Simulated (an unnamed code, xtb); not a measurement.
Redistribution: CHBrF2 + CH3Br → CH2F2 + CH2Br2

Species: CHBrF2 (bromodifluoromethane) `FC(F)Br`, singlet; CH3Br (bromomethane) `CBr`, singlet; CH2F2 (difluoromethane) `FCF`, singlet; CH2Br2 (dibromomethane) `BrCBr`, singlet. The partners trade Br for H; both sit on C, so the bond types are kept.

Shapes, held fixed at every level: PBE0-D4/def2-TZVP. Programs: unnamed code, xtb 6.7.1. The zero-point and thermal change to 298 K, harmonic and unscaled (PBE0-D4/def2-TZVP), is +2.5 kJ/mol.

Question: Estimate the reaction enthalpy at 298 K.

Answer: From tabulated heats of formation (Active Thermochemical Tables), ΔH(298 K) = +12.7 kJ/mol. Nearest: GFN0-xTB (-0.4); farthest: B3LYP/6-31G* (Cartesian functions) (+17.8). 7 of 8 levels lie within 10 kJ/mol. Relativity is left out for Br. Outer-core shells of Br are correlated in most correlated rows, in sets that cover them unevenly. Core time is wall time times threads, on shared x86 and Arm servers, and rough.

```
                             level                   kind  ΔH (kJ/mol)  computed − measured core time (all species)
                          GFN0-xTB         semi-empirical        +12.2                 -0.4                       –
B3LYP/6-31G* (Cartesian functions)          global hybrid        +30.5                +17.8                    19 s
               B3LYP-D4/def2-TZVPP          global hybrid        +17.3                 +4.7                    21 s
               BHLYP-D4/def2-TZVPP          global hybrid        +14.5                 +1.8                    16 s
                PBE0-D4/def2-TZVPP          global hybrid        +19.4                 +6.7                    16 s
                  CCSD(T)/def2-SVP  coupled cluster or CI        +18.4                 +5.7                    15 s
                     CCSD/def2-SVP  coupled cluster or CI        +17.2                 +4.5                       –
                CCSD(T)/def2-TZVPP  coupled cluster or CI        +14.0                 +1.4                 1.8 min
```

Run times: 48 timed runs behind this, on 1 to 4 threads of various AMD EPYC, Arm Neoverse and Intel Xeon processors (where recorded). Among them: BHLYP-D4/def2-TZVPP single point in the unnamed code (4 runs, 5 atoms), 0.5 to 1.8 s each on 2 to 4 threads; B3LYP-D4/def2-TZVPP single point in the unnamed code (4 runs, 5 atoms), 0.65 to 2.2 s each on 2 to 4 threads; PBE0-D4/def2-TZVP vibrational analysis in the unnamed code (4 runs, 5 atoms), 7 to 26 s each on 2 to 4 threads. Each time covers all that its run computed. Some hosts were shared, and the unnamed code was a development build.
